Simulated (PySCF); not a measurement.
**From B3LYP/def2-SVPD to LDA/def2-SVPD: the lowest singlet excitation energy of 7 molecules**

Settings: PySCF, density fitting, no solvent, no relativity; the PBE0-D3(BJ)/def2-SVP geometry of a molecule is the same in every run. B3LYP: 20 % exact exchange; LDA: no exact exchange.

Lowest singlet excitation energy (eV):

```tsv
molecule	B3LYP/def2-SVPD	LDA/def2-SVPD
CC(C)OC(C)C	6.49	5.69
CC[C@@H](C)N	6.06	5.49
CCCCCCO	6.72	6.16
CCCOCCC	6.68	?
CCNCC	5.67	5.08
CC(C)CN	6.01	5.50
CCCCOCC	6.69	5.93
```

Predict the missing value of `CCCOCCC` from the other molecules.

The functional change moves the other 6 molecules by -0.63 eV on average (standard deviation 0.12), which puts `CCCOCCC` at 6.68 − 0.63 = 6.05 eV. A straight line through the pairs, y = 0.857x + 0.26, gives 5.99 eV. The run gave 5.87 eV: the mean change misses by 0.18, the line by 0.12 eV.

Which of the two rules would one have trusted beforehand?

Leaving out each listed molecule in turn and predicting it from the rest, the mean change misses by 0.119 eV on average and the line by 0.127; so neither has a clear lead.

How even is the effect, and which conclusions about the order would change?

Among the 6 molecules with both values given it runs from -0.80 eV for `CC(C)OC(C)C` to -0.51 eV for `CC(C)CN`; `CCCOCCC` moves by -0.81 eV, outside this range. The change is of one sign for all of them. Of the 15 pairs among the 6, 1 changes order, the widest-spaced at B3LYP/def2-SVPD being `CC[C@@H](C)N` and `CC(C)CN`, 0.05 eV apart there.

The figures describe these molecules alone; neither level is taken as the truth.

Wall-clock times with 16 to 21 atoms in the input: TDDFT LDA/def2-SVPD (7 runs), 23 s to 2.5 min each; TDDFT B3LYP/def2-SVPD (7 runs), 30 s to 7.5 min each. They ran on one thread (processor not recorded). The times give a sense of scale, and aren't a controlled comparison.
